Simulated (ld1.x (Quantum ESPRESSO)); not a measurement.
The numbers below are computed, except where a source is named.
Pseudopotentials across the periodic table

Generated with ld1.x 7.5 (TM, RRKJ, ultrasoft, PAW), atompaw 4.2 or ONCVPSP 4.0.1. The cutoff is in Ry: for ld1.x and atompaw files where the sum of valence levels is converged to 10 mRy in a Bessel basis, for ONCV files where the hardest occupied wave has 1 mHa per electron of residual kinetic energy. The error is the largest all-electron minus pseudo excitation energy over each file’s own test configurations (ionisations up to +4, promotions, holes and added fractions of an electron), all of which were solved. The labels leave out finer settings (local radius, basis sizes, second energies), which also bear on the numbers. Spin-polarised tests are not counted. The rows are a selection from randomly drawn settings: files with unsolved tests, undetermined cutoffs or missed reference levels are left out.

A true bound ghost makes a file unfit for plane-wave use even where its test errors are small: the radial tests pick states by their node count and pass the ghost by.

| element | potential | cutoff (Ry) | largest error (meV) | bound ghosts |
| --- | --- | --- | --- | --- |
| Be | PAW, revPBE, non-relativistic, rc 1.55/3.95/3.25 (spd), local smoothed, core correction yes, reference 2s1 2p0 | 8 | -29 | none |
| Ga | RRKJ, PBE, fully relativistic, rc 1.85/2.45 (sp), local p, core correction yes, reference 4s2 4p0.75 | 35 | -139 | s |
| In | RRKJ, PBEsol, scalar-relativistic, rc 2.35/2.65/1.75 (spd), local s, core correction yes, reference 4d10 5s2 5p1 | 55 | -267 | none |
| Ir | PAW, LDA (PZ), scalar-relativistic, rc 2.15/2.60/1.75 (spd), local smoothed, core correction yes, reference 5d6 6s0 6p0 | 35 | -198 | s |
| Po | TM semilocal, LDA (PZ), scalar-relativistic, rc 1.80/2.10/1.55 (spd), local p, core correction no, reference 5d10 6s2 6p3 | 60 | -191 | none |

(1) Fill in the row for Sc: ultrasoft, PBE, scalar-relativistic, rc 3.10/4.15/1.80 (spd), local smoothed, core correction yes, reference 3d1 4s1.5 4p0.5.

(2) Fill in the row for S: ultrasoft, PBE, non-relativistic, rc 1.65/1.20 (sp), local smoothed, core correction yes, reference 3s2 3p4.

(3) Fill in the row for Br: RRKJ, PBEsol, scalar-relativistic, rc 1.30/1.60/0.95 (spd), local s, core correction yes, reference 3d10 4s2 4p4.75.

## Answers

(1) cutoff 30 Ry, largest error -18 meV, bound ghosts: none.

(2) cutoff 30 Ry, largest error -46 meV, bound ghosts: none.

(3) cutoff 260 Ry, largest error -1204 meV, bound ghosts: none.

Time and hardware: 8 timed runs behind this took 0.82 to 2.3 s of wall time each (median 1.6 s), on one thread (processor not recorded).
